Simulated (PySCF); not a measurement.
The PySCF input:
```python
from pyscf import gto, scf, dft

mol = gto.Mole()
mol.atom = '''
    C    -0.09595435   -1.37900221   -0.63235794
    C    -0.00858858    0.00214056    0.02848589
    C    -0.50866758    1.07957765   -0.94154145
    C     1.42871705    0.29720240    0.45618667
    O    -0.78289461    0.02189772    1.21917324
    H     0.54676794   -1.42221073   -1.50718596
    H     0.21686821   -2.14623198    0.07195239
    H    -1.11835375   -1.59064795   -0.94283205
    H    -0.48794541    2.05242328   -0.45605771
    H     0.12084258    1.11507526   -1.82626732
    H    -1.53138047    0.86979942   -1.25225042
    H     2.08967227    0.29979049   -0.40550846
    H     1.76209921   -0.45800822    1.16245756
    H     1.47267483    1.26612584    0.94563571
    H    -1.70112776   -0.16080754    0.99203142
'''
mol.basis = '6-311++g**'
mol.verbose = 3
mol.build()

mf = dft.RKS(mol)
mf.xc = 'camb3lyp'
mf = mf.density_fit(auxbasis='def2-universal-jkfit')
mf.kernel()
```

Q: What nuclear repulsion energy does DF-CAMB3LYP/6-311++G** (PySCF) give?

A: 199.9133 Eh

Q: Estimate the HOMO-LUMO gap that DF-CAMB3LYP/6-311++G** returns for this input.

A: 9.52 eV

Q: Predict the dipole moment from DF-CAMB3LYP/6-311++G**.

A: 1.73 D

Q: What Mulliken (on the basis functions themselves) charges in atom order does DF-CAMB3LYP/6-311++G** give?

A: C1 -0.46, C2 -0.04, C3 -0.46, C4 -0.39, O5 -0.21, H6 0.14, H7 0.17, H8 0.13, H9 0.17, H10 0.14, H11 0.13, H12 0.13, H13 0.15, H14 0.15, H15 0.25

Q: Estimate the total energy that DF-CAMB3LYP/6-311++G** returns for this input.

A: -6357.2473 eV

Q: Roughly what does it cost on one core?

A: around 16 core-seconds (rough).
